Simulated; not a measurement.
Isolated molecules relaxed with PBE0-D4/def2-TZVP; ΔE leaves out vibrations. CCSD(T)/CBS is the MP2 limit (def2-TZVPP, def2-QZVPP) plus CCSD(T) − MP2 in def2-TZVPP, frozen cores. This one scheme is used for every species. Functionals use def2-TZVPP. def2 core potentials past Kr. For Te outer-core shells are correlated without core-valence functions, which leaves a few kJ/mol of doubt a bond. One conformer a species, not always the lowest.

Consider the substitution at a C–Te bond: `NC#C[TeH]` + NH₃ → `NC#CN` + H₂Te.

`NC#C[TeH]`:

```xyz
7

N     0.418    0.315    1.683
C     0.003    0.095    0.439
C    -0.307   -0.118   -0.714
Te   -1.084   -0.418   -2.532
H     0.412    1.265    2.018
H     0.191   -0.375    2.381
H     0.366   -0.764   -3.275
```

NH₃:

```xyz
4

N    -0.125    0.217    0.129
H     0.428   -0.334    0.773
H    -0.800   -0.408   -0.294
H     0.497    0.525   -0.608
```

`NC#CN`:

Cartesian coordinates in Å:
```
N -0.540 1.282 -1.363
C -0.202 0.388 -0.421
C 0.085 -0.458 0.390
N 0.344 -1.402 1.309
H -1.376 1.820 -1.195
H 0.208 1.832 -1.756
H 0.542 -2.327 0.960
H 0.939 -1.136 2.077
```

H₂Te:

Cartesian coordinates in Å:
```
Te 0.366 -0.196 0.658
H -0.596 1.068 0.189
H 0.230 -0.873 -0.847
```

```tsv
level	ΔE (kJ/mol)
r2SCANh-D4	41.0
r2SCAN	41.8
HF/def2-SVP	8.9
HF/CBS(def2)	36.0
```

(1) What does CCSD(T)/CBS give? (Estimate.)

Largest T1 diagnostic among the species: 0.013.

Results:

(1) The calculation gave: +55.6 kJ/mol. The listed levels differ from it by -14.6, -13.8, -46.7, -19.6 kJ/mol.

In def2-TZVPP, CCSD(T) changes the Hartree–Fock value by +18.5 kJ/mol (the triples alone add +4.1 kJ/mol) and MP2 changes it by +26.3 kJ/mol. From BLYP to BHLYP (50 % exact exchange), in def2-TZVPP and without D4, ΔE moves by −3.3 kJ/mol.

CCSD(T)/CBS has its own doubt, a few kJ/mol and more with outer-core shells, so smaller differences from it don't rank the levels.

Wall-clock times of runs on species here (3 to 8 atoms): CCSD(T)/def2-SVP single point (4 runs), 0.25 to 5.5 s each; PBE0-D4/def2-TZVPP single point (4 runs), 0.25 to 3 s each; CCSD(T)/def2-QZVPP single point (2 runs), 3 to 10 s each; PBE0-D4/def2-TZVP relaxation (4 runs), 1.4 to 30 s each; CCSD(T)/def2-TZVPP single point (4 runs), 0.75 s to 1.9 min each; PBE0-D4/def2-TZVP vibrational analysis (4 runs), 1.5 s to 1.9 min each. They ran on 2 threads of various AMD EPYC and Arm Neoverse processors (where recorded). Some hosts were shared with other jobs. The program was a development build.
